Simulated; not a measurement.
## Which isomer of BFH4NSi gives these data?

These gas-phase data were calculated for one isomer of BFH4NSi at PBE-D3(BJ)/def2-SVP (harmonic, unscaled wavenumbers; equilibrium rotational constants with average atomic masses):

- rotational constants: 37.31, 2.378, 2.255 GHz
- all wavenumbers above 1500 cm⁻¹: 3475, 2576, 2159, 2106

Candidates:

(1) `FBN[SiH2]`, a doublet
(2) `BN[SiH]F`, a doublet

Question: Which candidate do the data belong to?

Answer: Candidate (1). 1 mode lies between 2350 and 2900 cm⁻¹, one for each B–H bond, while (2) has 2.

The same quantities for all candidates:

|  | rotational constants (GHz) | wavenumbers above 1500 cm⁻¹ | E above the lowest, PBE-D3(BJ)/def2-SVP (kcal/mol) |
| --- | --- | --- | --- |
| (1) | 37.31, 2.378, 2.255 | 3475, 2576, 2159, 2106 | 0.0 |
| (2) | 19.08, 3.274, 2.997 | 3485, 2596, 2503, 2112 | 9.1 |

Harmonic stretches to hydrogen usually lie a few per cent above observed fundamentals. Each candidate is one conformer. Open shells are spin-unrestricted. Programs: an electronic-structure code.

Cost: 4 timed runs behind this (inputs of 8 atoms) took 45 to 96 s of wall time each, on one thread of Arm Neoverse V1. Launch command: `dft run input.yaml --threads 1 --pin off --max-ram 2610MiB --events-out events.jsonl --progress --plain --runs-dir runs`. The hosts were shared, so the times are rough. The program was a development build.
